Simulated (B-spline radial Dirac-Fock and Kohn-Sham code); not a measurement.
Dipole and non-dipole photoemission parameters of Ts 4p1/2

System: neutral tennessine, configuration [Rn] 5f14 6d10 7s2 7p5 (predicted ground configuration); threshold 3371.8 eV (orbital energy of the model). These are calculated numbers from a radial finite-basis atomic code; the model is Dirac-Hartree-Slater photoionisation with a Latter tail; cross sections with all multipoles, angular parameters from the dipole term and its interference with E2.

Input of the calculation (task.json; shells as n, l, electrons):

```json
{"items": [{
  "Z": 117,
  "q": 0,
  "cfg": [[1, 0, 2], [2, 0, 2], [2, 1, 6], [3, 0, 2], [3, 1, 6], [3, 2, 10], [4, 0, 2], [4, 1, 6], [4, 2, 10], [4, 3, 14], [5, 0, 2], [5, 1, 6], [5, 2, 10], [5, 3, 14], [6, 0, 2], [6, 1, 6], [6, 2, 10], [7, 0, 2], [7, 1, 5]],
  "A": 294,
  "rrms": 6.1289,
  "do": "xps",
  "hv": [62.4, 68.0, 76.0, 83.5, 97.2, 113.0, 120.0, 200, 300, 400, 591.0, 710.0, 997.0, 1140.0, 1150.0, 1380.0, 1486.9, 1530.0, 1630.0, 1880.0, 2000, 3680.0, 4200.0, 4750.0, 6000, 9251.7, 11000.0, 11100.0, 12000, 14100.0]
}]}
```

Run with: `python xray2_run.py task.json out`

```tsv
hν (eV)	σ (kb)	β	γ	δ
3680	4.18	-0.362	-0.456	0.454
4200	4.01	0.155	1.309	0.143
4750	3.93	0.567	1.835	0.011
6000	?	?	?	?
9251.7	2.62	1.527	0.619	-0.068
11000	2.19	1.597	0.327	-0.058
11100	2.16	1.600	0.315	-0.057
12000	1.97	1.620	0.222	-0.053
14100	1.59	1.648	0.101	-0.045
```

Question: Give the values at 6000 eV.

Answer: σ = 3.66 kb, β = 1.101, γ = 1.662, δ = -0.070.
